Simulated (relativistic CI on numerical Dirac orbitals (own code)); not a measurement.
**Line list: Electric-dipole lines, Bk²⁵⁺**

Computed by Dirac-Coulomb-Breit CI, orbitals from a KLI potential per configuration, model QED, unscaled Slater integrals (own radial code, finite nucleus).

CI space (outside the closed core [Kr] 4d10 4f14): 5s2 5p6 5d4, 5s2 5p6 5d3 5f, 5s2 5p5 5d5, 5s2 5p6 5d3 6s, 5s2 5p6 5d3 5g, 5s 5p6 5d5, 5s2 5p5 5d4 5f, 5s2 5p6 5d3 6p, 5s2 5p6 5d2 5f 6s, 5s2 5p5 5d4 5g, 5s 5p6 5d4 5f, 5s2 5p6 5d2 6s 6p, 5s2 5p6 5d3 6d, 5s2 5p5 5d4 6s, 5s2 5p6 5d3 7s, 5s2 5p6 5d3 6f, 5s2 5p6 5d3 7p, 5s2 5p6 5d2 6s2, 5s2 5p6 5d 5f 6s2, 5s2 5p6 5d 5g 6s2, 5s2 5p5 5d2 5f 6s2, 5p6 5d6, 5p5 5d7, 5p5 5d6 5f. Double excitations out of closed p, d and f shells are left out; levels of such configurations are missing from the list, as are those of other unlisted configurations, and high levels can miss mixing partners. These lack a partner that the ground configuration has and come out too high: 5s2 5p5 5d4 5g, 5s2 5p5 5d4 6s.

| λ vac (Å) | Lower | Upper | A (s⁻¹) | gf | Branching (%) |
| --- | --- | --- | --- | --- | --- |
| 68.238 | 5s2 5p6 5d4 3F_3 [5] | 5s2 5p6 5d3 5f 3G°_4 [315] | 8.04e+11 | 5.05e+00 | 54.6 |
| 68.273 | 5s2 5p6 5d4 5D_3 [9] | 5s2 5p6 5d3 5f 3F°_4 [372] | 1.04e+12 | 6.55e+00 | 31.5 |
| 68.385 | 5s2 5p6 5d4 3F_4 [3] | 5s2 5p6 5d3 5f 3H°_5 [299] | 6.45e+11 | 4.98e+00 | 37.3 |
| 68.458 | 5s2 5p6 5d4 3G_4 [14] | 5s2 5p6 5d3 5f 1H°_5 [386] | 1.31e+12 | 1.01e+01 | 39.1 |
| 68.491 | 5s2 5p6 5d4 5D_2 [4] | 5s2 5p6 5d3 5f 3F°_3 [300] | 8.93e+11 | 4.40e+00 | 47.0 |
| 68.655 | 5s2 5p6 5d4 3F_3 [5] | 5s2 5p6 5d3 5f 3G°_4 [302] | 9.21e+11 | 5.86e+00 | 47.3 |
| 68.824 | 5s2 5p6 5d4 3H_4 [8] | 5s2 5p6 5d3 5f 3G°_5 [365] | 1.53e+12 | 1.20e+01 | 47.8 |
| 68.835 | 5s2 5p6 5d4 3F_3 [13] | 5s2 5p6 5d3 5f 3G°_4 [382] | 1.31e+12 | 8.37e+00 | 46.6 |
| 68.907 | 5s2 5p6 5d4 1I_6 [11] | 5s2 5p6 5d3 5f 3I°_7 [373] | 3.90e+12 | 4.17e+01 | 99.8 |
| 68.924 | 5s2 5p6 5d4 3H_5 [10] | 5s2 5p6 5d3 5f 3I°_6 [370] | 3.10e+12 | 2.87e+01 | 77.9 |
| 68.947 | 5s2 5p6 5d4 3F_4 [3] | 5s2 5p6 5d3 5f 3G°_5 [289] | 3.12e+12 | 2.44e+01 | 94.5 |
| 69.031 | 5s2 5p6 5d4 3F_4 [3] | 5s2 5p6 5d3 5f 3G°_4 [287] | 6.87e+11 | 4.42e+00 | 39.8 |
| 69.151 | 5s2 5p6 5d4 5D_2 [7] | 5s2 5p6 5d3 5f 5F°_2 [362] | 1.41e+12 | 5.06e+00 | 43.7 |
| 69.263 | 5s2 5p6 5d4 1I_6 [11] | 5s2 5p6 5d3 5f 3I°_6 [370] | 8.82e+11 | 8.24e+00 | 22.1 |
| 69.269 | 5s2 5p6 5d4 5D_1 [2] | 5s2 5p6 5d3 5f 3D°_1 [264] | 1.77e+12 | 3.82e+00 | 85.3 |
| 69.281 | 5s2 5p6 5d4 5D_3 [9] | 5s2 5p6 5d3 5f 5F°_3 [363] | 1.74e+12 | 8.74e+00 | 52.1 |
| 69.341 | 5s2 5p6 5d4 5D_1 [2] | 5s2 5p6 5d3 5f 3D°_2 [262] | 1.56e+12 | 5.62e+00 | 58.3 |
| 69.347 | 5s2 5p6 5d4 3P_0 [1] | 5s2 5p6 5d3 5f 3D°_1 [174] | 2.19e+12 | 4.74e+00 | 97.2 |
| 69.370 | 5s2 5p6 5d4 3H_4 [8] | 5s2 5p6 5d3 5f 3F°_4 [360] | 1.61e+12 | 1.04e+01 | 57.0 |
| 69.395 | 5s2 5p6 5d4 5D_2 [4] | 5s2 5p6 5d3 5f 3F°_2 [284] | 1.43e+12 | 5.15e+00 | 54.4 |
| 69.402 | 5s2 5p6 5d4 3H_5 [10] | 5s2 5p6 5d3 5f 3G°_5 [365] | 8.37e+11 | 6.65e+00 | 26.1 |
| 69.411 | 5s2 5p6 5d4 3G_4 [14] | 5s2 5p6 5d3 5f 3G°_5 [376] | 1.97e+12 | 1.57e+01 | 56.8 |
| 69.529 | 5s2 5p6 5d4 3F_3 [13] | 5s2 5p6 5d3 5f 3F°_4 [372] | 1.14e+12 | 7.47e+00 | 34.6 |
| 69.593 | 5s2 5p6 5d4 3F_2 [15] | 5s2 5p6 5d3 5f 3G°_3 [374] | 1.69e+12 | 8.58e+00 | 54.9 |
| 69.693 | 5s2 5p6 5d4 5D_2 [4] | 5s2 5p6 5d3 5f 5D°_1 [282] | 2.44e+12 | 5.33e+00 | 83.6 |
| 69.720 | 5s2 5p6 5d4 3F_3 [5] | 5s2 5p6 5d3 5f 5F°_3 [285] | 1.10e+12 | 5.63e+00 | 51.0 |
| 70.109 | 5s2 5p6 5d4 3F_4 [3] | 5s2 5p6 5d3 5f 3F°_4 [272] | 2.05e+12 | 1.36e+01 | 75.9 |
| 70.207 | 5s2 5p6 5d4 5D_2 [4] | 5s2 5p6 5d3 5f 3D°_3 [273] | 8.88e+11 | 4.59e+00 | 45.8 |
| 70.327 | 5s2 5p6 5d4 3F_4 [17] | 5s2 5p6 5d3 5f 1H°_5 [386] | 1.61e+12 | 1.32e+01 | 48.2 |
| 74.032 | 5s2 5p6 5d4 1I_6 [11] | 5s2 5p6 5d3 5f 3H°_6 [311] | 1.13e+12 | 1.21e+01 | 77.0 |

Terms are leading LS components. Brackets give the number of a level in order of energy, since labels repeat. The list gives strong lines, with weight on those to low levels, without lines whose two gauges differ by over a factor of 2.5, among the lowest 400 of 9729 levels, so that lines to higher ones, which can be the strongest, are missing. Levels whose partners in the same complex of configurations lie outside the list can be far off, and so can their lines. Rates are taken at the computed energies, electric ones in the length gauge.

At this charge energies of transitions that change n are usually good to better than 1 %, and those within a shell (Δn = 0) to a few per cent. Terms inside the open d or f shell come out 10 to 20 % too wide with unscaled integrals.

LS names give the leading component of a level, which can be under half, so a name can repeat, a term be missing and a line seem to break the LS rules.

Cost: the calculation behind this took 18 s of wall time on one thread of Intel Xeon Platinum 8223CL (Skylake/Cascade Lake). The host was shared with other jobs.
